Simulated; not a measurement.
At-, 86 electrons, occupied as [Rn].

Method: scalar-relativistic Kohn-Sham, PBE, spin-polarised, spherical densities, finite nucleus; Fermi nuclear charge, rms radius 5.5391 fm; hard spherical wall at 15 bohr; computed with a radial shooting solver on a logarithmic mesh with Libxc functionals.

Energy parts (eV):
| part | energy |
|---|---|
| total | -622053.81 |
| kinetic | 710145.36 |
| electron-nucleus | -1558869.47 |
| Hartree | 237860.81 |
| exchange-correlation | -11190.50 |

Orbitals (lengths in bohr, moments of r in powers of bohr; r(90%) holds 90 % of the orbital's charge):
\begin{tabular}{lrrrrrr}
orbital & occ. & eigenvalue (eV) & <r^2> & <1/r> & <r> & r(90%) \\ \hline
1s & 2 & -95849.69 & 0.0003253 & 107.2 & 0.01529 & 0.0281 \\
2s & 2 & -17372.28 & 0.004911 & 25.21 & 0.06431 & 0.100 \\
2p & 6 & -14780.52 & 0.004236 & 21.86 & 0.05883 & 0.0961 \\
3s & 2 & -4233.189 & 0.03151 & 9.337 & 0.1659 & 0.243 \\
3p & 6 & -3497.462 & 0.03294 & 8.373 & 0.1685 & 0.252 \\
3d & 10 & -2779.664 & 0.02731 & 7.833 & 0.1528 & 0.237 \\
4s & 2 & -991.3028 & 0.1489 & 4.040 & 0.3633 & 0.520 \\
4p & 6 & -750.2368 & 0.1713 & 3.612 & 0.3884 & 0.562 \\
4d & 10 & -481.2991 & 0.1903 & 3.255 & 0.4064 & 0.603 \\
4f & 14 & -187.0936 & 0.2071 & 2.883 & 0.4177 & 0.657 \\
5s & 2 & -178.9228 & 0.6962 & 1.741 & 0.7888 & 1.12 \\
5p & 6 & -109.4234 & 0.9011 & 1.498 & 0.8950 & 1.28 \\
5d & 10 & -32.2223 & 1.450 & 1.169 & 1.123 & 1.67 \\
5f & 0 & 4.9422 & 111.0 & 0.1005 & 10.36 & 12.7 \\
6s & 2 & -12.1613 & 4.429 & 0.6541 & 1.978 & 2.88 \\
6p & 6 & -0.0366 & 9.894 & 0.4519 & 2.879 & 4.48 \\
6d & 0 & 3.9927 & 98.34 & 0.1108 & 9.671 & 12.4 \\
7s & 0 & 2.8282 & 78.70 & 0.1336 & 8.530 & 11.7 \\
\end{tabular}

The highest occupied level is 6p at -0.037 eV. The pressure on the wall is 0.000289 GPa.

Run time: the calculation behind this took 0.4 s of wall time on one thread (processor not recorded).
